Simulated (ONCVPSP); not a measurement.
# Pseudopotential generation for Bk: ONCV, PBE, scalar-relativistic.

Bk, optimised norm-conserving Vanderbilt (ONCV), made with ONCVPSP 4.0.1 (PBE, scalar-relativistic). Core [Xe] 4f14 5d10 5f8, reference 6s2 6p6 6d1 7s2. Waves: 6s+7s: rc 2.50 bohr, ncon 5, nbas 8, qcut 6.1 1/bohr, 2 projectors; 6p: rc 2.70 bohr, ncon 4, nbas 9, qcut 5.8 1/bohr, 2 projectors, debl 1.8 Ha; 6d: rc 3.75 bohr, ncon 4, nbas 9, qcut 4.2 1/bohr, 3 projectors, debl 0.5 Ha. Local part: polynomial inside 2.45 bohr (lpopt 4, dvloc0 6 Ha). Core correction: Teter function, fcfact 5.75, rcfact 1.45.

All-electron outer shells of the reference configuration (PBE, scalar-relativistic, ld1.x):

```json
{"shell": "6s", "level (eV)": "-58.08", "outermost node (bohr)": "0.70", "outermost maximum (bohr)": "1.21"}
{"shell": "6p", "level (eV)": "-26.54", "outermost node (bohr)": "0.80", "outermost maximum (bohr)": "1.46"}
{"shell": "5f", "level (eV)": "-7.57", "outermost node (bohr)": "0.39", "outermost maximum (bohr)": "0.89"}
{"shell": "7s", "level (eV)": "-4.61", "outermost node (bohr)": "1.57", "outermost maximum (bohr)": "3.20"}
{"shell": "6d", "level (eV)": "-1.91", "outermost node (bohr)": "0.96", "outermost maximum (bohr)": "2.23"}
```

(1) Estimate the cutoffs (Ha) at which the residual kinetic energy of the hardest occupied pseudo-wave falls to 1 and 0.1 mHa per electron.

(2) What does a ghost test show?

Answers

(1) 12 Ha and 15 Ha.

(2) No bound ghost flagged; no localised positive-energy state flagged.

Its largest configuration-test error is -405 meV (6s2 6p5 6d1 7s2). 1 of 4 tests not solved or not reliable.

Cost: the ONCVPSP run behind this took 9.6 s of wall time on one thread (processor not recorded).
